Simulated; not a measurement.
Reactions of C₄H₇B (`C#CBCC`).

Gas-phase electronic energies from the program, PBE0-D4/def2-TZVP geometries. CCSD(T)/CBS adds triple-zeta CCSD(T) − MP2 to the extrapolated MP2 energy (def2 sets, frozen cores). This one scheme is used for every species, atoms too. For atomizations the MP2-based limit and the directly extrapolated one differ by several kJ/mol either way, and by 10 to 25 for some Ge, Se and Sn compounds, so smaller differences from it don't rank the levels. DFT in def2-TZVPP. No spin–orbit coupling; open shells (•) take unrestricted orbitals. Spin–orbit coupling would lower the free atoms: a little for B, C. def2 core potentials past Kr. Bonds to In are less sure, by a few kJ/mol each and by 10 to 20 or more in all where they break to atoms, as the def2 sets lack core-valence functions. One conformer a species, not always the lowest.

```tsv
reaction	CCSD(T)/CBS(def2) (eV)
`C#CBCC` + `C=N` → `C#CBN=C` + ethane	-1.07
`C#CBCC` → `C#CB(C)C`	-0.62
`C#CBCC` + H₂ → `BC#C` + ethane	-0.17
`C#CBCC` + `C[SiH](O)F` → `CCO[SiH](C)F` + `BC#C`	0.89
`C#CBCC` + CH₃NH₂ → `CCBNC` + acetylene	-1.00
`C#CBCC` + CH₃SH → `CCBSC` + acetylene	?
`C#CBCC` + `N[SiH3]` → `CCBN[SiH3]` + acetylene	-0.83
`C#CBCC` + `[F][In]([Cl])[O][SiH3]` → `CCBO[SiH3]` + `C#[C][In]([F])[Cl]`	-0.78
`C#CBCC` → B• + 4 C• + 7 H•	?
`C#CBCC` + `[SiH3]S` → `CCBS[SiH3]` + acetylene	?
```

(1) Fill in the missing values. (Best estimate.)

Largest T1 diagnostic: 0.016, for `C#CBN=C`.

## Answers

(1) The calculation gave: `C#CBCC` + CH₃SH → `CCBSC` + acetylene: -0.48 eV; `C#CBCC` → B• + 4 C• + 7 H•: +51.28 eV; `C#CBCC` + `[SiH3]S` → `CCBS[SiH3]` + acetylene: -0.39 eV.

Wall times of runs on species here (2 to 15 atoms): PBE0-D4/def2-TZVPP single point (21 runs), 0.05 to 4.7 s each on 2 to 4 threads, plus one NVIDIA H100 GPU for one of the runs; PBE0-D4/def2-TZVP vibrational analysis (16 runs), 0.15 s to 4 min each on 2 to 4 threads. They ran on various AMD EPYC, Arm Neoverse and Intel Xeon processors (where recorded). Some hosts and some GPUs were shared, so the times are rough. The program was a development build.
